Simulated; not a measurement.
## Abstraction of Br: SiH(CH3)2Br + SnH3 → SiH(CH3)2 + SnH3Br

Species: SiH(CH3)2Br, singlet; SnH3 `[SnH3]`, doublet; SiH(CH3)2, doublet; SnH3Br `[Br][SnH3]`, singlet. A radical takes Br: the energy is the difference in strength between the Si–Br bond broken and the Sn–Br bond made.

Shapes, held fixed at every level: PBE0-D4/def2-TZVP. Programs: an electronic-structure code. The zero-point and thermal change to 298 K, harmonic and unscaled (PBE0-D4/def2-TZVP), is +0.4 kJ/mol.

Q: Estimate ΔH(298 K) of this reaction.

A: The highest level, CCSD(T)/def2-TZVPP, gives ΔH(298 K) = +78.2 kJ/mol; the levels span +70.4 to +80.7. The column of differences is taken from that level and isn't an error. No measured value is set beside it here. Open shells run unrestricted unless RO is named. For atoms past krypton def2 sets carry core potentials with scalar relativity. Relativity is left out for Br unless named. Correlated rows may include outer-core shells of Br, Sn, which these sets cover unevenly. Core time is wall time times threads, on shared x86 and Arm servers, and rough.

```
              level                    kind  ΔH(298 K) (kJ/mol)  less CCSD(T)/def2-TZVPP core time (sum over the molecules)
  PBE-D4/def2-TZVPP                     GGA               +70.4                     -7.8                               22 s
BHLYP-D4/def2-TZVPP           global hybrid               +75.2                     -3.0                               29 s
 PBE0-D4/def2-TZVPP           global hybrid               +72.5                     -5.7                               25 s
 wB97X-V/def2-TZVPP  range-separated hybrid               +75.3                     -2.9                               68 s
     MP2/def2-TZVPP     perturbation theory               +80.7                     +2.5                                  –
      CCSD/def2-SVP   coupled cluster or CI               +71.3                     -6.9                                  –
 CCSD(T)/def2-TZVPP   coupled cluster or CI               +78.2                      0.0                             29 min
```

Wall-clock times with 4 to 11 atoms in the input: PBE-D4/def2-TZVPP single point (4 runs), 1.1 to 3.9 s each; PBE0-D4/def2-TZVPP single point (4 runs), 1.1 to 4.6 s each; BHLYP-D4/def2-TZVPP single point (4 runs), 1.1 to 6 s each; CCSD(T)/def2-SVP single point (4 runs), 0.75 to 5.5 s each; wB97X-V/def2-TZVPP single point (4 runs), 3.1 to 13 s each; CCSD(T)/def2-TZVPP single point (4 runs), 8.5 s to 11 min each; PBE0-D4/def2-TZVP vibrational analysis (4 runs), 16 s to 2.1 min each. They ran on 2 to 4 threads of Intel Xeon at 2.6 GHz (where recorded). Each time covers all that its run computed. Some hosts were shared, so the times are rough. The program was a development build.
